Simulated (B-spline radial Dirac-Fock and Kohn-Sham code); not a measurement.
## Total and shell-resolved photoionisation of Pa

System: atomic protactinium in the configuration [Rn] 5f2 6d1 7s2.

The computed values come from a radial atomic solver: the independent-particle Dirac-Slater model, thresholds from Dirac-Fock.

Computed thresholds (eV): K 112598.4, L1 21119.0, L2 20318.0, L3 16735.4, M1 5377.1, M2 5015.9, M3 4185.5, M4 3615.2, M5 3448.1, N1 1396.7, N2 1234.1, N3 1017.0, N4 756.6, N5 716.5, N6 372.5, N7 362.6, O1 317.6, O2 253.0, O3 203.1, O4 105.5, O5 98.05, O6 5.17, O7 4.57, P1 53.04, P2 32.54, P3 24.11, P4 4.64, P5 4.39, Q1 5.15.

| photon energy (eV) | total (b) | K (%) | L (%) | M (%) | N (%) | O (%) | P (%) | Q (%) | tabulated (b) |
| --- | --- | --- | --- | --- | --- | --- | --- | --- | --- |
| 67.7 | 5.297e+06 | – | – | – | – | 67.4 | 32.4 | 0.3 | – |
| 112 | 7.978e+06 | – | – | – | – | 94.3 | 5.7 | 0.1 | – |
| 121 | 6.668e+06 | – | – | – | – | 94.2 | 5.7 | 0.1 | – |
| 174 | 1.252e+06 | – | – | – | – | 84.8 | 14.8 | 0.4 | – |
| 329 | 671200 | – | – | – | – | 88.9 | 10.8 | 0.3 | – |
| 434 | 2.194e+06 | – | – | – | 74.2 | 23.4 | 2.3 | 0.1 | – |
| 605 | 4.337e+06 | – | – | – | 89.8 | 9.4 | 0.8 | 0.0 | – |
| 736 | 3.775e+06 | – | – | – | 90.4 | 8.9 | 0.7 | 0.0 | – |
| 1310 | 1.640e+06 | – | – | – | 89.6 | 9.7 | 0.7 | 0.0 | 1.631e+06 |
| 1630 | 1.082e+06 | – | – | – | 88.9 | 10.4 | 0.8 | 0.0 | 1.069e+06 |
| 1710 | 980800 | – | – | – | 88.6 | 10.6 | 0.8 | 0.0 | 967800 |
| 1980 | 721200 | – | – | – | 88.0 | 11.2 | 0.8 | 0.0 | 713500 |
| 2120 | 622900 | – | – | – | 87.7 | 11.5 | 0.9 | 0.0 | 614400 |
| 6070 | 230300 | – | – | 76.2 | 19.7 | 3.7 | 0.4 | 0.0 | 228700 |
| 6280 | 211800 | – | – | 76.2 | 19.7 | 3.7 | 0.4 | 0.0 | 210200 |
| 6570 | 189500 | – | – | 76.1 | 19.7 | 3.8 | 0.4 | 0.0 | 188000 |
| 14600 | 25020 | – | – | 75.5 | 19.7 | 4.3 | 0.6 | 0.0 | 24920 |
| 15100 | 22920 | – | – | 75.5 | 19.7 | 4.3 | 0.6 | 0.0 | 22850 |
| 20400 | 34620 | – | 69.7 | 22.8 | 6.0 | 1.3 | 0.2 | 0.0 | – |
| 21400 | 35410 | – | 73.9 | 19.6 | 5.1 | 1.2 | 0.2 | 0.0 | 35550 |
| 30700 | 14080 | – | 74.7 | 19.0 | 5.0 | 1.1 | 0.2 | 0.0 | 14120 |
| 34700 | 10240 | – | 74.9 | 18.8 | 5.0 | 1.2 | 0.2 | 0.0 | 10250 |
| 136000 | 1150 | 77.2 | 17.2 | 4.2 | 1.1 | 0.3 | 0.0 | 0.0 | 1161 |

Tabulated values: Elam, Ravel and Sieber (2002) photoabsorption table (xraylib 4.2).

Run: 7.1 s of CPU time on 1 thread of Neoverse-V1 (shared host), peak memory 0.49 GiB.
